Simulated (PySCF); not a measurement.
# CH10O3Si3

The system: CH10O3Si3, a molecule drawn to mimic a surface site (built as: Si site whose three back bonds go to OSiH3, OSiH3, OCH3; end group H); neutral, singlet. The structure, one conformer, was relaxed in the gas phase by PBE0-D3(BJ)/def2-SVP. No frequency run checks that it is a minimum.

SMILES: CO[SiH](O[SiH3])O[SiH3]

Coordinates in Å:
```
Si1    -0.174    0.337   -1.070
O2     -1.338   -0.799   -0.845
Si3    -2.359   -1.250    0.394
O4      1.323   -0.319   -0.866
Si5     2.086   -1.550   -0.048
O6     -0.454    1.480    0.088
C7      0.376    2.561    0.411
H8     -0.246    0.886   -2.439
H9     -2.979   -2.550    0.013
H10    -1.587   -1.425    1.662
H11    -3.426   -0.229    0.598
H12     3.538   -1.489   -0.375
H13     1.533   -2.873   -0.461
H14     1.900   -1.385    1.426
H15     0.482    3.266   -0.433
H16     1.386    2.229    0.709
H17    -0.070    3.109    1.254
```

Shieldings: GIAO PBE0/pcSseg-1. Shifts are against computed references at the same level: C TMS (σ 184.4 ppm), H TMS (σ 31.27 ppm), Si TMS (σ 352.0 ppm). Core levels by delta-SCF with SCAN, pcX-2 on the ionised atom and pcseg-1 elsewhere, spin-free X2C (2p3/2 is the spin-free 2p value less a third of a first-order spin-orbit splitting); from the vacuum level, for chosen atoms.

Q: Give the shieldings and core levels atom by atom.

A: 
```json
{"atoms": "Si1", "bonded to": "3 O + 1 H", "σ (ppm)": "414.3", "δ (ppm)": "-62.3", "core level (eV)": "2p3/2 108.12"}
{"atoms": "O2", "bonded to": "2 Si", "σ (ppm)": "289.0", "δ (ppm)": "-", "core level (eV)": "1s 537.94"}
{"atoms": "Si3", "bonded to": "1 O + 3 H", "σ (ppm)": "389.4", "δ (ppm)": "-37.4", "core level (eV)": "2p3/2 107.53"}
{"atoms": "O4", "bonded to": "2 Si", "σ (ppm)": "282.4", "δ (ppm)": "-", "core level (eV)": "1s 537.95"}
{"atoms": "Si5", "bonded to": "1 O + 3 H", "σ (ppm)": "391.5", "δ (ppm)": "-39.5", "core level (eV)": "-"}
{"atoms": "O6", "bonded to": "1 C + 1 Si", "σ (ppm)": "292.8", "δ (ppm)": "-", "core level (eV)": "1s 538.19"}
{"atoms": "C7", "bonded to": "1 O + 3 H", "σ (ppm)": "133.4", "δ (ppm)": "51.0", "core level (eV)": "-"}
{"atoms": "H8", "bonded to": "1 Si", "σ (ppm)": "26.97", "δ (ppm)": "4.30", "core level (eV)": "-"}
{"atoms": "H9 H10 H11", "bonded to": "1 Si", "σ (ppm)": "26.30", "δ (ppm)": "4.97", "core level (eV)": "-"}
{"atoms": "H12 H13 H14", "bonded to": "1 Si", "σ (ppm)": "26.20", "δ (ppm)": "5.07", "core level (eV)": "-"}
{"atoms": "H15 H16 H17", "bonded to": "1 C", "σ (ppm)": "27.59", "δ (ppm)": "3.68", "core level (eV)": "-"}
```

Values are those of this one static structure, with the three H of a rotating XH3 group averaged; atoms that internal rotation interchanges would show their mean in an NMR spectrum.

Q: Which of Si1, Si3 holds its core electrons tightest, and by how much against the loosest?

A: Si1 (bonded to 3 O + 1 H), by 0.59 eV over Si3 (bonded to 1 O + 3 H).

Q: By CAM-B3LYP/def2-SVPD (TDDFT singlets, Tamm-Dancoff triplets, ionisation by delta-SCF), where does absorption start, and what does vertical ionisation take?

A: The lowest singlet lies at 7.69 eV (f 0.002), the strongest of the first 6 at 8.41 eV (f 0.024), the lowest triplet at 7.30 eV; vertical ionisation takes 10.83 eV.

The 3 runs behind this took 10 min in all, one thread each of Arm Neoverse V1 on a shared host, launched as `OMP_NUM_THREADS=1 python cluster_run.py task.json out`.
